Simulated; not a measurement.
Two members of one family (Series Nb(S)X3), computed with an electronic-structure code in the gas phase; def2 core potentials for Nb, no spin–orbit coupling. Binding counts from free atoms in the multiplicity of their measured ground term, without zero-point energy. Names give formal oxidation states. A dash marks a value that wasn't run or was left out as unsound. The structures are stationary points that may keep the symmetry of their start.

First: NbS(OMe)3 (singlet, charge 0, PBE-D4/def2-SVP geometry).

| atom | x (Å) | y (Å) | z (Å) |
| --- | --- | --- | --- |
| Nb1 | 0.037 | 0.081 | 0.050 |
| S2 | 0.810 | 1.824 | 1.105 |
| O3 | 1.377 | -0.524 | -1.135 |
| C4 | 2.672 | -0.365 | -1.655 |
| H5 | 3.175 | 0.520 | -1.205 |
| H6 | 2.627 | -0.226 | -2.758 |
| H7 | 3.284 | -1.268 | -1.443 |
| O8 | -1.510 | 0.613 | -0.895 |
| C9 | -2.405 | 1.639 | -1.240 |
| H10 | -2.126 | 2.594 | -0.741 |
| H11 | -3.437 | 1.365 | -0.932 |
| H12 | -2.401 | 1.799 | -2.340 |
| O13 | -0.378 | -1.241 | 1.334 |
| C14 | -0.421 | -1.620 | 2.685 |
| H15 | -0.028 | -0.811 | 3.338 |
| H16 | 0.190 | -2.535 | 2.845 |
| H17 | -1.467 | -1.845 | 2.987 |

```csv
level,HOMO (eV),LUMO (eV),gap (eV),vertical triplet (eV),binding per atom (eV)
PBE-D4/def2-SVP,-6.05,-1.90,4.15,–,4.41
PBE-D4/def2-TZVP,-6.13,-2.09,4.04,3.78,4.35
r2SCAN-D4/def2-TZVP,-6.40,-2.02,4.38,3.70,4.24
PBE0-D4/def2-SVP,-7.25,-1.21,6.05,–,4.26
PBE0-D4/def2-TZVP,-7.30,-1.36,5.93,3.48,4.20
```

Metal–donor distances: 1 × S 2.18 Å, 3 × O 1.89 Å.

Second: NbS(OEt)3 (singlet, charge 0, PBE-D4/def2-SVP geometry).

```xyz
26

Nb   -0.180    0.109    0.172
S     1.215   -0.675   -1.317
O    -1.798    0.568   -0.687
C    -2.528    0.691   -1.895
C    -2.516   -0.599   -2.702
H    -3.568    0.981   -1.629
H    -2.097    1.527   -2.491
H    -3.086   -0.469   -3.646
H    -1.476   -0.890   -2.957
H    -2.979   -1.428   -2.129
O     0.576    1.637    0.982
C     1.680    2.510    1.143
C     2.245    2.975   -0.191
H     1.335    3.377    1.751
H     2.464    1.987    1.738
H     3.116    3.642   -0.029
H     2.573    2.107   -0.800
H     1.481    3.535   -0.769
O    -0.496   -1.222    1.474
C    -0.285   -2.552    1.913
C     1.193   -2.910    1.969
H    -0.754   -2.650    2.919
H    -0.828   -3.246    1.231
H     1.324   -3.958    2.305
H     1.658   -2.800    0.968
H     1.732   -2.248    2.678
```

Q: Estimate the same table for the second.

A: 
```
              level  HOMO (eV)  LUMO (eV)  gap (eV)  vertical triplet (eV)  binding per atom (eV)
    PBE-D4/def2-SVP      -5.92      -1.86      4.06                      –                   4.42
   PBE-D4/def2-TZVP      -5.99      -2.02      3.97                   3.74                   4.36
r2SCAN-D4/def2-TZVP      -6.25      -1.94      4.31                   3.68                   4.26
   PBE0-D4/def2-SVP      -7.13      -1.17      5.96                      –                   4.30
  PBE0-D4/def2-TZVP      -7.15      -1.29      5.86                   3.47                   4.25
```

Metal–donor distances: 1 × S 2.19 Å, 3 × O 1.89 Å.

Wall time of the runs with 17 to 26 atoms in the input: PBE-D4/def2-SVP single point (2 runs), 3.9 to 10 s each on 2 threads, plus one NVIDIA H100 GPU for one of the runs; PBE0-D4/def2-SVP single point (2 runs), 6 to 10 s each on 2 threads, plus one NVIDIA H100 GPU for one of the runs; PBE-D4/def2-TZVP single point (6 runs), 4.2 to 20 s each on one NVIDIA H100 GPU, with 2 threads; r2SCAN-D4/def2-TZVP single point (4 runs), 5.5 to 20 s each on one NVIDIA H100 GPU, with 2 threads; PBE0-D4/def2-TZVP single point (7 runs), 7 to 31 s each on one NVIDIA H100 GPU, with 2 threads; PBE-D4/def2-SVP relaxation (2 runs), 27 to 44 s each on one NVIDIA H100 GPU, with 2 threads. They ran on 2 threads of AMD EPYC 7R13, plus one NVIDIA H100 GPU for 21 of the runs. The times give a sense of scale, and aren't a controlled comparison. The hosts and some GPUs were shared, and the program was a development build.
